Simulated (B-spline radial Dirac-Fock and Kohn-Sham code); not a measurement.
Compton profile of Cm⁷⁹⁺

System: Cm⁷⁹⁺, configuration [Ne] 3s2 3p5.

Level of theory: the impulse approximation on relativistic Hartree-Fock (Dirac-Fock) wave functions, averaged over the configuration; a radial atomic solver. pz is in atomic units of momentum; subshell profiles are per electron, for a selection of subshells; open shells are spread over both j values by their weights.

```
 pz   J total   J 2s1/2   J 2p1/2   J 2p3/2   J 3p3/2
  5    0.3670    0.0231    0.0118    0.0143    0.0315
  7    0.3365    0.0218    0.0118    0.0142    0.0296
 10    0.2806    0.0191    0.0117    0.0140    0.0239
 15    0.1914    0.0141    0.0113    0.0132    0.0120
 20    0.1333   0.00933    0.0105    0.0118   0.00446
 30   0.07918   0.00320   0.00795   0.00783   0.00175
 40   0.04923   0.00106   0.00529   0.00442   0.00153
 60   0.01966  0.000597   0.00197   0.00117  0.000505
100  0.005129  0.000370  0.000302  9.95e-05  4.09e-05
```

Q: What is the peak value J(0), and which subshell contributes most to it?

A: J(0) = 0.4010. The 3p3/2 subshell gives the largest part, 27 %.

Mean momentum ⟨p⟩ by subshell (a.u.): 1s1/2 121, 2s1/2 43.5, 2p1/2 56.0, 2p3/2 44.0, 3s1/2 23.1, 3p1/2 27.2, 3p3/2 23.7.

Values without a named source are computed, but for edge energies of neutral atoms, which are taken from tables.
